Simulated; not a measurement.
HB, SMILES `[BH]` (charge 0, multiplicity 3), the lowest triplet, an excited state above the singlet ground state.

Z-matrix (Å, degrees):
```
B
H 1 1.1920
```
Charge 0, spin multiplicity 3.

Give the CASSCF energy and the corrected energy for frozen-core SC-NEVPT2@CASSCF(2e,2o)/cc-pVTZ // B3LYP-D3(BJ)/def2-TZVP run with an electronic-structure code.


The CASSCF energy comes out as -25.1154 Ha. The corrected energy comes out as -25.1660 Ha.
